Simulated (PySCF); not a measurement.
**Substituent effects on heavy-element NMR**

GIAO PBE0/pcSseg-1 with x2c-TZVPall-2c (s decontracted) on the heavy atoms, X2C, PBE0-D3(BJ)/def2-SVP geometries, gas phase, PySCF. M is the heaviest atom of each compound, L the lightest kind of atom bonded to it; the spin change is spin–orbit less spin-free X2C; one conformer each, equivalent atoms averaged; a dash stands where the basis or a missing run makes a value unusable.

Known, with spin–orbit coupling:
| compound | M | σ(M), ppm | δ(M), ppm (reference) | L | σ(L), ppm | spin change at L, ppm | size of Vzz(M), au | ρ(M) less the first compound's, bohr⁻³ |
| --- | --- | --- | --- | --- | --- | --- | --- | --- |
| cis-Sn(NCMe)2Cl4 | Sn | 4062 | -717 (SnMe4) | N | -1.9 | +3.9 | 1.49 | – |

Task: Fill in the table for: cis-Sn(NH3)2Cl4.

Result: 
| compound | M | σ(M), ppm | δ(M), ppm (reference) | L | σ(L), ppm | spin change at L, ppm | size of Vzz(M), au | ρ(M) less the first compound's, bohr⁻³ |
| --- | --- | --- | --- | --- | --- | --- | --- | --- |
| cis-Sn(NH3)2Cl4 | Sn | 4066 | -721 (SnMe4) | N | 184.3 | +2.5 | 0.55 | -1.2 |

Time and hardware: 4 timed runs behind this (inputs of 13 to 17 atoms) took 2.5 to 16 min of wall time each, on one thread of Arm Neoverse V1 or Arm Neoverse V2. The hosts were shared with other jobs.
